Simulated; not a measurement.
`CB(F)I` and `CB(F)[SiH2][AlH2]` differ in one atom or group.

PBE0-D4/def2-TZVP geometries, multiplicity 1. Each molecule was computed in one conformer, which needn't be the lowest.

Elements past krypton have def2 core potentials.  Spin–orbit coupling is left out; it splits and shifts lone-pair levels of the heavy atoms by tenths of an eV.

```csv
property,`CB(F)I`
LUMO energy (ωB97M-V/def2-TZVPP) / eV,1.13
LUMO energy (B3LYP/def2-TZVPP) / eV,-1.11
HOMO–LUMO gap (B3LYP/def2-TZVPP) / eV,6.28
HOMO–LUMO gap (PBE/def2-TZVPP) / eV,4.62
HOMO–LUMO gap (PBE0/def2-TZVPP) / eV,6.74
HOMO energy (PBE/def2-TZVPP) / eV,-6.49
```

Task: Give the same properties after the change, and the shifts. (Estimate.)

Result: the program gave:
```json
{"property": "LUMO energy (ωB97M-V/def2-TZVPP) / eV", "`CB(F)[SiH2][AlH2]`": "-0.53", "shift": "-1.66"}
{"property": "LUMO energy (B3LYP/def2-TZVPP) / eV", "`CB(F)[SiH2][AlH2]`": "-2.37", "shift": "-1.26"}
{"property": "HOMO–LUMO gap (B3LYP/def2-TZVPP) / eV", "`CB(F)[SiH2][AlH2]`": "4.69", "shift": "-1.59"}
{"property": "HOMO–LUMO gap (PBE/def2-TZVPP) / eV", "`CB(F)[SiH2][AlH2]`": "3.24", "shift": "-1.38"}
{"property": "HOMO–LUMO gap (PBE0/def2-TZVPP) / eV", "`CB(F)[SiH2][AlH2]`": "5.06", "shift": "-1.68"}
{"property": "HOMO energy (PBE/def2-TZVPP) / eV", "`CB(F)[SiH2][AlH2]`": "-6.18", "shift": "0.31"}
```

With PBE0 the HOMO rises by 0.40 eV and the LUMO falls by 1.28 eV, so the gap narrows by about 1.68 eV. PBE moves the HOMO by 0.31 eV and ωB97M-V by 0.58 eV.

B3LYP here is the variant with VWN-RPA as its local correlation; programs differ in this.

Positive LUMOs are unbound, so they and the gaps depend on the basis.

Wall-clock times of runs on species here (7 to 12 atoms): PBE0-D4/def2-TZVPP single point (2 runs), 2.8 s each on 2 to 4 threads; B97M-V/def2-TZVPP single point, 7 s on 2 threads; wB97M-V/def2-TZVPP single point (2 runs), 11 s each on 2 to 4 threads; PBE0-D4/def2-TZVP relaxation (2 runs), 2 to 2.2 min each on 2 to 4 threads; PBE0-D4/def2-TZVP vibrational analysis, 2.4 min on 2 threads. The processor was Arm Neoverse V2 (where recorded). Some hosts were shared with other jobs. The program was a development build.
